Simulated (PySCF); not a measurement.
C2H3S (SMILES [CH]1CS1), doublet, at a GFN2-xTB geometry; PBE0/def2-SVP, IEF-PCM(2-propanol) in PySCF.

PySCF was given this input:
```python
from pyscf import gto, scf, dft, solvent

mol = gto.M(
    atom='''
C     0.052941   -0.723578   -0.775682
S    -0.048996   -0.074574    0.808611
C    -0.035316    0.729533   -0.834819
H     0.835951   -1.371669   -1.116288
H     0.827210    1.351631   -1.060041
H    -0.984976    1.177494   -1.098431
''',
    basis='def2-svp',
    charge=0,
    spin=1,
    verbose=4,
)

mf = dft.UKS(mol)
mf.xc = 'pbe0'
mf = mf.PCM()
mf.with_solvent.method = 'IEF-PCM'
mf.with_solvent.eps = 19.264
mf.with_solvent.vdw_scale = 1.0
mf.kernel()
```

It wrote (shortened):

```
PySCF version 2.14.0

[INPUT] verbose = 4
[INPUT] num. atoms = 6
[INPUT] num. electrons = 31
[INPUT] charge = 0
[INPUT] spin (= nelec alpha-beta = 2S) = 1
[INPUT] symmetry False subgroup None
[INPUT] Mole.unit = angstrom
[INPUT] Symbol           X                Y                Z      unit          X                Y                Z       unit  Magmom
[INPUT]  1 C      0.052941000000  -0.723578000000  -0.775682000000 AA    0.100043990761  -1.367364249761  -1.465826539755 Bohr   0.0
[INPUT]  2 S     -0.048996000000  -0.074574000000   0.808611000000 AA   -0.092589021199  -0.140924436013   1.528053331311 Bohr   0.0
[INPUT]  3 C     -0.035316000000   0.729533000000  -0.834819000000 AA   -0.066737567815   1.378617568832  -1.577579273583 Bohr   0.0
[INPUT]  4 H      0.835951000000  -1.371669000000  -1.116288000000 AA    1.579718443556  -2.592078743556  -2.109478596138 Bohr   0.0
[INPUT]  5 H      0.827210000000   1.351631000000  -1.060041000000 AA    1.563200347501   2.554212411472  -2.003187170810 Bohr   0.0
[INPUT]  6 H     -0.984976000000   1.177494000000  -1.098431000000 AA   -1.861334879270   2.225141173319  -2.075733756732 Bohr   0.0

nuclear repulsion = 94.4035134699296
number of shells = 29
number of NR pGTOs = 105
number of NR cGTOs = 61
basis = def2-svp
ecp = {}

******** <class 'pyscf.solvent._attach_solvent.PCMUKS'> ********
method = PCMUKS
initial guess = minao
damping factor = 0
level_shift factor = 0
DIIS = <class 'pyscf.scf.diis.CDIIS'>
diis_start_cycle = 1
diis_space = 8
diis_damp = 0
SCF conv_tol = 1e-09
SCF conv_tol_grad = None
SCF max_cycles = 50
direct_scf = True
direct_scf_tol = 1e-13
number electrons alpha = 16  beta = 15
XC library pyscf.dft.libxc version 7.1.2
    S. Lehtola, C. Steigemann, M. J. T. Oliveira, and M. A. L. Marques,  SoftwareX 7, 1–5 (2018)
XC functionals = pbe0
    C. Adamo and V. Barone,  J. Chem. Phys. 110, 6158 (1999)
    M. Ernzerhof and G. E. Scuseria,  J. Chem. Phys. 110, 5029 (1999)
radial grids:
    Treutler-Ahlrichs [JCP 102, 346 (1995); DOI:10.1063/1.469408] (M4) radial grids

becke partition: Becke, JCP 88, 2547 (1988); DOI:10.1063/1.454033
pruning grids: <function nwchem_prune>
grids dens level: 3
symmetrized grids: False
atomic radii adjust function: <function treutler_atomic_radii_adjust>
small_rho_cutoff = 0
******** <class 'pyscf.solvent.pcm.PCM'> (In testing) ********

WARN: PCM is an experimental feature. It is still in testing.
Features and APIs may be changed in the future.

lebedev_order = 29 (302 grids per sphere)
eps = 19.264
frozen = False
Set gradient conv threshold to 3.16228e-05
tot grids = 76544
PCM E_diel = -0.00123166543098401
Solvent Energy = -0.00123166543098401
init E= -476.054846776871

PCM E_diel = -0.00659425107338161
Solvent Energy = -0.00659425107338161
cycle= 1 E= -475.695523082381  delta_E= 0.359  |g|= 0.0883  |ddm|= 1.89
PCM E_diel = -0.00637011671164001
Solvent Energy = -0.00637011671164001
cycle= 2 E= -475.700323487367  delta_E= -0.0048  |g|= 0.0684  |ddm|= 0.219
PCM E_diel = -0.00613426642254099
Solvent Energy = -0.00613426642254099
cycle= 3 E= -475.702618912961  delta_E= -0.0023  |g|= 0.0267  |ddm|= 0.0912
PCM E_diel = -0.0064852746380449
Solvent Energy = -0.0064852746380449
cycle= 4 E= -475.703223754959  delta_E= -0.000605  |g|= 0.00968  |ddm|= 0.046
PCM E_diel = -0.00636830027621515
Solvent Energy = -0.00636830027621515
cycle= 5 E= -475.703325599218  delta_E= -0.000102  |g|= 0.003  |ddm|= 0.0214
PCM E_diel = -0.00642094240294785
Solvent Energy = -0.00642094240294785
cycle= 6 E= -475.703345305978  delta_E= -1.97e-05  |g|= 0.00171  |ddm|= 0.0103
PCM E_diel = -0.00640893752125768
Solvent Energy = -0.00640893752125768
cycle= 7 E= -475.703349254122  delta_E= -3.95e-06  |g|= 0.000546  |ddm|= 0.00502
PCM E_diel = -0.00641188089094559
Solvent Energy = -0.00641188089094559
cycle= 8 E= -475.703349531514  delta_E= -2.77e-07  |g|= 0.000166  |ddm|= 0.00135
PCM E_diel = -0.00641223583589752
Solvent Energy = -0.00641223583589752
cycle= 9 E= -475.703349557879  delta_E= -2.64e-08  |g|= 3.33e-05  |ddm|= 0.000374
PCM E_diel = -0.00641254289296659
Solvent Energy = -0.00641254289296659
cycle= 10 E= -475.703349559817  delta_E= -1.94e-09  |g|= 1.05e-05  |ddm|= 0.000118
PCM E_diel = -0.00641254515100537
Solvent Energy = -0.00641254515100537
cycle= 11 E= -475.703349560041  delta_E= -2.24e-10  |g|= 3.32e-06  |ddm|= 4.4e-05
PCM E_diel = -0.00641257095546365
Solvent Energy = -0.00641257095546365
Extra cycle  E= -475.703349560052  delta_E= -1.1e-11  |g|= 2.39e-06  |ddm|= 8.55e-06
converged SCF energy = -475.703349560052  <S^2> = 0.75485375  2S+1 = 2.0048479
```
